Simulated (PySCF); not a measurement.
2-(1-methylpyrrol-2-yl)-1,3,4-oxadiazole (C7H7N3O), SMILES Cn1cccc1-c1nnco1. Atoms are numbered in the order given.

```xyz
18

C      2.0965    -1.2185     0.0000
N      0.6693    -1.4822     0.0000
C      0.1003    -2.7236     0.0000
C     -1.2835    -2.5911     0.0000
C     -1.5665    -1.2093     0.0000
C     -0.3407    -0.5373     0.0000
C     -0.0911     0.8735     0.0000
N      1.0407     1.5333     0.0000
N      0.7120     2.8770     0.0000
C     -0.5777     2.9366     0.0000
O     -1.1665     1.7138     0.0000
H      2.6229    -2.1817     0.0000
H      2.3850    -0.6354    -0.8855
H      2.3850    -0.6354     0.8855
H      0.7278    -3.6138     0.0000
H     -2.0019    -3.4089     0.0000
H     -2.5426    -0.7274     0.0000
H     -1.2215     3.8135     0.0000
```
Charge 0, spin multiplicity 1.

The structure is a stationary point at r2SCAN-D4/def2-SVP. One conformer was computed; it need not be the lowest.

Calculation: CAM-B3LYP/def2-SVP (PySCF).

ESP charges are fitted to the potential on shells at 1.4 to 2.0 van der Waals radii. Atomic charges (e):

```tsv
atom	ESP fit	Mulliken	Löwdin	IAO	meta-Löwdin
C1	-0.32	0.14	0.04	-0.28	-0.18
N2	[?]	-0.20	0.07	-0.04	-0.02
C3	[?]	0.06	0.00	-0.08	-0.06
C4	[?]	-0.01	-0.08	-0.21	-0.17
C5	[?]	-0.04	-0.05	-0.18	-0.15
C6	[?]	0.06	-0.06	0.00	0.00
C7	0.91	0.10	0.04	0.29	0.28
N8	-0.31	-0.14	-0.12	-0.26	-0.24
N9	[?]	-0.08	-0.08	-0.20	-0.18
C10	0.34	0.16	0.04	0.14	0.16
O11	[?]	-0.20	-0.01	-0.26	-0.26
H12	0.13	0.03	0.03	0.14	0.11
H13	0.10	0.05	0.04	0.16	0.12
H14	0.10	0.05	0.04	0.16	0.12
H15	[?]	0.01	0.02	0.15	0.11
H16	0.16	-0.01	0.03	0.15	0.11
H17	0.14	-0.01	0.03	0.15	0.12
H18	0.11	0.04	0.03	0.18	0.14
```

**Question.** What belongs in the gaps? (The exact figures need the calculation; the answer reports its results.)

**Answer.** 
- N2, ESP fit: 0.38
- C3, ESP fit: -0.20
- C4, ESP fit: -0.23
- C5, ESP fit: -0.06
- C6, ESP fit: -0.61
- N9, ESP fit: -0.43
- O11, ESP fit: -0.38
- H15, ESP fit: 0.15

Computed Mayer and Wiberg (Löwdin basis) orders of the bonds:
| bond | Mayer | Wiberg |
|---|---|---|
| C1–N2 | 0.96 | 1.04 |
| N2–C3 | 1.24 | 1.32 |
| C3–C4 | 1.45 | 1.53 |
| C4–C5 | 1.33 | 1.39 |
| N2–C6 | 1.20 | 1.23 |
| C5–C6 | 1.44 | 1.45 |
| C6–C7 | 1.05 | 1.15 |
| C7–N8 | 1.70 | 1.80 |
| N8–N9 | 1.13 | 1.32 |
| N9–C10 | 1.79 | 1.95 |
| C7–O11 | 1.21 | 1.27 |
| C10–O11 | 1.11 | 1.30 |
| C1–H12 | 0.97 | 0.96 |
| C1–H13 | 0.97 | 0.96 |
| C1–H14 | 0.97 | 0.96 |
| C3–H15 | 0.99 | 0.95 |
| C4–H16 | 1.00 | 0.94 |
| C5–H17 | 1.01 | 0.94 |
| C10–H18 | 0.99 | 0.96 |
